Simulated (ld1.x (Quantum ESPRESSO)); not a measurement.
# Cutoff test, uranium (U), TM semilocal

U, norm-conserving Troullier–Martins (semilocal form), made with ld1.x (Quantum ESPRESSO) 7.5 (PBE, scalar-relativistic). Core [Rn], reference 5f3 6d1 7s2 7p0. Waves: 7s (bound): rc 2.70 bohr; 7p (bound, empty): rc 4.05 bohr; 6d (bound): rc 4.20 bohr; 5f (bound): rc 1.85 bohr. Local part: the f channel. Core correction: Bessel-smoothed model core inside 1.85 bohr.

The pseudo-atom Hamiltonian at the reference potential is diagonalised in spherical Bessel functions j_l(qr) that vanish at 20 bohr, with q² up to the cutoff. All-electron valence levels (Ry): 7s -0.3112, 7p -0.0845, 6d -0.1709, 5f -0.2456.

**Question.** How do the lowest levels (Ry) of each channel move with the cutoff, and are there ghosts?

**Answer.**

```json
{"cutoff (Ry)": "8", "s #1": "-0.3062", "p #1": "-0.0843", "d #1": "-0.1687", "f #1": "0.0804", "Σ f·Δε (mRy)": "990.2"}
{"cutoff (Ry)": "18", "s #1": "-0.3106", "p #1": "-0.0844", "d #1": "-0.1709", "f #1": "0.0803", "Σ f·Δε (mRy)": "979.0"}
{"cutoff (Ry)": "35", "s #1": "-0.3110", "p #1": "-0.0844", "d #1": "-0.1709", "f #1": "0.0789", "Σ f·Δε (mRy)": "973.8"}
{"cutoff (Ry)": "50", "s #1": "-0.3111", "p #1": "-0.0844", "d #1": "-0.1709", "f #1": "-0.1228", "Σ f·Δε (mRy)": "368.4"}
{"cutoff (Ry)": "80", "s #1": "-0.3111", "p #1": "-0.0844", "d #1": "-0.1709", "f #1": "-0.2435", "Σ f·Δε (mRy)": "6.3"}
{"cutoff (Ry)": "120", "s #1": "-0.3112", "p #1": "-0.0844", "d #1": "-0.1709", "f #1": "-0.2455", "Σ f·Δε (mRy)": "0.2"}
{"cutoff (Ry)": "400", "s #1": "-0.3112", "p #1": "-0.0844", "d #1": "-0.1709", "f #1": "-0.2456", "Σ f·Δε (mRy)": "0.0"}
```

Result: no extra level below or beside the all-electron valence levels (s, p, d, f tested); the semilocal form is local in each channel, so this says nothing of the separable form that plane-wave codes build from it; 10 mRy is reached at 80 Ry and 1 mRy at 100 Ry.

The calculation behind this took 3.5 s of wall time on one thread (processor not recorded).
